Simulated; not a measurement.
Reactions of C2H4FN, SMILES `N=CCF`.

Program: an electronic-structure code. Geometries: PBE0-D4/def2-TZVP. ΔE: electronic, gas phase. CCSD(T)/CBS adds triple-zeta CCSD(T) − MP2 to the extrapolated MP2 energy (def2 sets, frozen cores). This one scheme is used for every species, atoms too. Functionals use def2-TZVPP. Open shells (•) are unrestricted, without spin–orbit coupling. Spin–orbit coupling would lower the free atoms: a little for C, F. Elements past krypton have def2 core potentials. Bonds to Se, Te are less sure, by a few kJ/mol each and by 10 to 20 or more in all where they break to atoms, as the def2 sets lack core-valence functions. Scalar relativity is left out up to krypton. Each species was taken in one conformer, which may not be the lowest.

| reaction | CCSD/CBS(def2) (eV) | ωB97M-V (eV) | HF/CBS(def2) (eV) |
| --- | --- | --- | --- |
| `N=CCF` + `C[SeH]` → `C[Se]CC=N` + H–F | -0.56 | -0.45 | -0.14 |
| `N=CCF` → 2 C• + F• + 4 H• + N• | 31.68 | 32.44 | 22.45 |
| `N=CCF` + CH₃OH → `COCC=N` + H–F | -0.11 | -0.05 | 0.07 |
| `N=CCF` + `[SiH3][TeH]` → `N=C[Te][SiH3]` + `CF` | 0.13 | 0.18 | 0.35 |
| `N=CCF` → `[CH2]` (triplet) + `N=CF` | 4.08 | 4.17 | 2.70 |
| `N=CCF` + `N[SiH3]` → `FCN[SiH3]` + `C=N` | 0.21 | 0.21 | 0.20 |
| `N=CCF` + `OCS` → `N=CSCO` + `CF` | -0.11 | -0.15 | 0.03 |
| `N=CCF` + `O=CO` → `O=COCF` + `C=N` | 0.44 | 0.45 | 0.36 |
| `N=CCF` → `[CH]F` + `C=N` | 3.99 | 4.01 | 3.57 |

**Question.** Give the CCSD(T)/CBS values in the same order. (Estimate.)

**Answer.** The calculation gave: -0.62, 32.26, -0.14, 0.06, 4.18, 0.21, -0.18, 0.44, 4.01 eV.

Largest T1 diagnostic: 0.018, for `[CH]F`.

Wall-clock times of runs on species here (2 to 12 atoms): PBE0-D4/def2-TZVPP single point (19 runs), 0.15 to 3.6 s each; PBE0-D4/def2-TZVP vibrational analysis (15 runs), 1.2 s to 2.4 min each. They ran on 2 to 4 threads of various AMD EPYC, Arm Neoverse and Intel Xeon processors (where recorded). Some hosts were shared, so the times are rough. The program was a development build.
